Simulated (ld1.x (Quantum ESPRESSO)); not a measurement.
Scattering properties, TM semilocal potential for tantalum

ld1.x (Quantum ESPRESSO) 7.5 input, shortened:

```
&input
   title='Ta', zed=73., rel=1, dft='PZ', iswitch=3,
   config='[Xe] 4f14 5d4 5f-2 6s1 6p0'
 /
 &inputp
   pseudotype=1, tm=.true., lloc=0,
   nlcc=.true., new_core_ps=.true., rcore=0.85
 /
4
5P  2  1   6.00   0.00  1.85  1.85  0.0
5D  3  2   4.00   0.00  2.75  2.75  0.0
5F  4  3  -2.00   0.45  2.85  2.85  0.0
5S  1  0   2.00   0.00  1.30  1.30  0.0
 &test
   configts(1)='5s2 5p6 5d4 6s1 6p0'
 /
```

Occupied shells without a wave of their own: 6s. They enter only through the test configuration that unscreens the potential, and ld1.x also counts them in the model core charge.

The phase is arctan(r·u′/u) with u = r·R(r), unwrapped; energies in Ry, scanned from -7 to 5 Ry. A pole is an energy at which the radial function vanishes at the test radius. The pseudo phase is shifted by a multiple of π to meet the all-electron one at the reference energy, and phase errors are pseudo minus all-electron; the curves can meet again beyond the range given. Levels narrower than the energy grid can be missing from the lists of poles. Where the grid stepped over a known ghost or core level, its pole and its step of π were put in at the level’s energy.

| channel | radius (bohr) | reference energy (Ry) | poles, all-electron | poles, pseudo | unbroken range about the reference energy with phases within 0.05 rad | phase error 1 Ry above the reference energy (rad) |
| --- | --- | --- | --- | --- | --- | --- |
| s | 3.09 | -5.26 | -5.24, 1.09 | -5.24, 1.00 | below -0.6 | -0.000 |
| p | 3.09 | -2.79 | -2.76, 2.34 | -2.76, 2.12 | below -0.1 | -0.001 |
| d | 3.09 | -0.21 | 0.18, 4.58 | 0.19, 4.74 | below 1.5 | +0.008 |
| f | 3.09 | 0.45 | -1.71, 2.95 | 2.93 | -1.7 to 4.6 | -0.010 |

ld1.x takes every shell without a wave as core, so the model core holds the 6s electrons as well and exchange and correlation see them twice. This cancels in the reference configuration, but the file is broken for other ones, and its errors say nothing about a proper core correction.

Phases in the s channel:

| E (Ry) | all-electron | pseudo |
| --- | --- | --- |
| -7.00 | 1.440 | 1.440 |
| -6.74 | 1.438 | 1.438 |
| -6.48 | 1.434 | 1.434 |
| -6.22 | 1.431 | 1.431 |
| -5.96 | 1.427 | 1.427 |
| -5.70 | 1.422 | 1.422 |
| -5.44 | 1.414 | 1.414 |
| -5.18 | -1.709 | -1.709 |
| -4.92 | -1.726 | -1.726 |
| -4.66 | -1.733 | -1.733 |
| -4.40 | -1.740 | -1.740 |
| -4.14 | -1.747 | -1.747 |
| -3.88 | -1.754 | -1.754 |
| -3.62 | -1.763 | -1.763 |
| -3.36 | -1.773 | -1.773 |
| -3.10 | -1.784 | -1.784 |
| -2.84 | -1.798 | -1.798 |
| -2.58 | -1.814 | -1.815 |
| -2.32 | -1.835 | -1.835 |
| -2.06 | -1.861 | -1.861 |
| -1.80 | -1.896 | -1.897 |
| -1.54 | -1.946 | -1.947 |
| -1.28 | -2.022 | -2.026 |
| -1.02 | -2.154 | -2.163 |
| -0.76 | -2.429 | -2.455 |
| -0.50 | -3.073 | -3.147 |
| -0.24 | -3.904 | -3.967 |
| 0.02 | -4.313 | -4.347 |
| 0.28 | -4.495 | -4.517 |
| 0.54 | -4.596 | -4.612 |
| 0.80 | -4.660 | -4.675 |
| 1.06 | -4.707 | -4.721 |
| 1.32 | -4.745 | -4.760 |
| 1.58 | -4.779 | -4.795 |
| 1.84 | -4.811 | -4.829 |
| 2.10 | -4.843 | -4.866 |
| 2.36 | -4.880 | -4.910 |
| 2.62 | -4.924 | -4.967 |
| 2.88 | -4.981 | -5.048 |
| 3.14 | -5.065 | -5.181 |
| 3.40 | -5.203 | -5.444 |
| 3.66 | -5.471 | -6.037 |
| 3.92 | -6.050 | -6.854 |
| 4.18 | -6.829 | -7.294 |
| 4.44 | -7.266 | -7.493 |
| 4.70 | -7.469 | -7.599 |
| 4.96 | -7.579 | -7.665 |

The run behind this took 3 s (wall time) on one thread (processor not recorded).
